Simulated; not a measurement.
All-electron atom: the lawrencium ion Lr3+ in [Rn] 5f14. All-electron calculation, Dirac Kohn-Sham, LB94 model potential, spin-unpolarised, spherical densities, finite nucleus; Fermi nuclear charge, rms radius 5.95 fm (estimated from 0.836 A^(1/3) + 0.57 fm). Program: a radial shooting solver on a logarithmic mesh with Libxc functionals.

Normalised radial functions P(r) = r R(r) (large component), r in bohr:

```
   r/bohr * 7s1/2 (the largest magnitude, 0.7, reaches the edge; | marks zero)
 0.001058                             | *
 0.001683                             | *
 0.002677                             | *
 0.004257                             |  *
  0.00677                             | *
  0.01077                             |*
  0.01713                           * |
  0.02724                         *   |
  0.04332                           * |
  0.06889                             |  *
   0.1096                             |   *
   0.1743                        *    |
   0.2771                           * |
   0.4408                             |         *
    0.701                      *      |
    1.115                 *           |
    1.787                             |                 *
    2.843                             |                          *
    4.521                             |        *
    7.191                             *
```

7s1/2 (empty): eigenvalue -33.065 eV, 6 radial nodes at r = 0.0123, 0.0524, 0.135, 0.293, 0.607, 1.38 bohr, <r> = 2.70 bohr, 90 % of the charge inside 3.79 bohr.

Run time: the run behind this took 0.27 s (wall time) on one thread (processor not recorded).
